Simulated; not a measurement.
Stepwise reaction of `COB(F)F` with methanol, as a gas-phase model of exchange steps in deposition or etching. ΔE in kJ/mol; ΔG adds harmonic PBE0-D4 terms to CCSD(T)/CBS, at 1 bar.

Isolated molecules relaxed with PBE0-D4/def2-TZVP; ΔE leaves out vibrations. CBS: MP2 limit from def2 TZ/QZ plus the TZ coupled-cluster correction, frozen cores. This one scheme is used for every species. DFT in def2-TZVPP. B3LYP here is the variant with VWN-RPA as its local correlation; programs differ in this. Each species was taken in one conformer, which may not be the lowest.

```csv
step,reaction,PBE-D4,B3LYP-D4,ωB97M-V,CCSD(T)/CBS,ΔG(400 K)
1,`COB(F)F` + CH₃OH → `COB(F)OC` + H–F,13.0,13.2,13.5,8.6,12.1
```

**Question.** Give the row of step 2, `COB(F)OC` + CH₃OH → `COB(OC)OC` + H–F. (An estimate is asked.)

**Answer.** The calculation gave: 
```json
{"step": "2", "reaction": "`COB(F)OC` + CH₃OH → `COB(OC)OC` + H–F", "PBE-D4": "15.6", "B3LYP-D4": "15.9", "ωB97M-V": "15.7", "CCSD(T)/CBS": "9.9", "ΔG(400 K)": "22.3"}
```

**Question.** By hand: ΔE of the 2 steps together at CCSD(T)/CBS.

**Answer.** (8.6) + (9.9) = 18.5 kJ/mol, or 9.2 kJ/mol a step.

In ΔE the steps differ by no more than 1.3 kJ/mol. All are uphill at CCSD(T)/CBS. ΔG lies between 12.1 and 22.3 kJ/mol a step. PBE-D4 differs from CCSD(T)/CBS by 4.4 to 5.7 kJ/mol a step. Isolated molecules leave out the surface, adducts and barriers. Largest T1 diagnostic: 0.012.

Wall-clock times of runs on species here (2 to 16 atoms): PBE-D4/def2-TZVPP single point (5 runs), 0.2 to 3.2 s each on 2 to 4 threads, plus one NVIDIA H100 GPU for one of the runs; PBE0-D4/def2-TZVP vibrational analysis (5 runs), 1.2 s to 3.6 min each on 2 to 4 threads, plus one NVIDIA H100 GPU for one of the runs. The processor was AMD EPYC 7R13 (where recorded). Some hosts and some GPUs were shared with other jobs. The program was a development build.
